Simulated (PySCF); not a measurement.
Al2(mu-OMe)2(F)4 (C2H6Al2F4O2), SMILES [Al]([F])([F])[O]C.[F][Al]([F])[O]C (of the two monomers; the molecule is their bridged dimer), neutral, multiplicity 1. Atoms are numbered in the order given.

```xyz
16

Al     0.0000     0.0000     1.3799
Al     0.0000     0.0000    -1.3799
O     -0.3989    -1.1388     0.0000
C     -0.4220    -2.5723     0.0000
H      0.0985    -2.9447     0.8940
H     -1.4633    -2.9255     0.0000
H      0.0985    -2.9447    -0.8940
F      1.2874    -0.5975     2.2462
F     -1.2874     0.5975     2.2462
O      0.3989     1.1388     0.0000
C      0.4220     2.5723     0.0000
H     -0.0985     2.9447    -0.8940
H     -0.0985     2.9447     0.8940
H      1.4633     2.9255     0.0000
F      1.2874    -0.5975    -2.2462
F     -1.2874     0.5975    -2.2462
```
Charge 0, spin multiplicity 1.

The structure is a stationary point at B3LYP-D3(BJ)/def2-SVP. The isomer is the one that the SMILES or the coordinates give; other isomers of the formula were not compared. The values are those of a single conformer.

Two levels are set side by side: PBE/pcSseg-1 (PySCF) and PBE0/pcSseg-1 (PySCF). GIAO shifts against CFCl3 (¹⁹F), H2O (¹⁷O), TMS (¹H), TMS (¹³C) at the same level; non-relativistic, no solvent, atoms listed together averaged. Differences are taken from unrounded values.

| quantity | PBE0 |
|---|---|
| δ(¹⁷O) of O3, O10 (ppm) | 8.5 |
| δ(¹³C) of C4, C11 (ppm) | 57.7 |
| δ(¹H) of H5, H6, H7, H12, H13, H14 (ppm) | 4.14 |
| δ(¹⁹F) of F8, F9, F15, F16 (ppm) | -223.4 |

Question: What does PBE give, and how far is it from PBE0? (An estimate is asked for; the answer gives what the named calculation found.)

Answer: 
```tsv
quantity	PBE	PBE minus PBE0
δ(¹⁷O) of O3, O10 (ppm)	20.1	11.6
δ(¹³C) of C4, C11 (ppm)	59.0	1.3
δ(¹H) of H5, H6, H7, H12, H13, H14 (ppm)	4.15	0.01
δ(¹⁹F) of F8, F9, F15, F16 (ppm)	-244.9	-21.6
```

Rough cost on one machine, each run with all the roots and properties that it gave: PBE0 against PBE within a factor of 2.
